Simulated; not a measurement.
Results of a calculation; reference values are marked as such.
All-electron atom: As in [Ar] 3d9.5 4s2 4p3 5s0.5 (fractional occupations, a model configuration). Code: a radial shooting solver on a logarithmic mesh with Libxc functionals. Model: Dirac Kohn-Sham, LDA (Slater exchange, Perdew-Wang correlation), spin-unpolarised, spherical densities, point nucleus; open shells fill j = l - 1/2 first.

Radial electron density D(r) = 4 pi r^2 rho(r):

```
   r/bohr * D(r) (the largest magnitude, 47.6, reaches the edge; | marks zero)
 0.005152 |       *
 0.006982 |           *
 0.009463 |                  *
  0.01282 |                          *
  0.01738 |                                   *
  0.02356 |                                           *
  0.03192 |                                              *
  0.04327 |                                           *
  0.05864 |                                      *
  0.07947 |                                       *
   0.1077 |                                                *
    0.146 |                                                      *
   0.1994 |                                            *
   0.2703 |                             *
   0.3663 |                             *
   0.4964 |                                  *
   0.6727 |                          *
   0.9118 |            *
    1.236 |     *
    1.675 |   *
     2.27 | *
    3.076 |*
    4.169 *
     5.65 *
    7.657 *
    10.38 *
    14.06 *
    19.06 *
```

D(r) has 3 maxima, at r = 0.0319, 0.144, 0.489 bohr, and minima at 0.0672, 0.312 bohr, inside which lie 2.10, 11.00 electrons.

The calculation behind this took 0.16 s of wall time on one thread of Arm Neoverse N1. The host was shared with other jobs, which can slow a run.
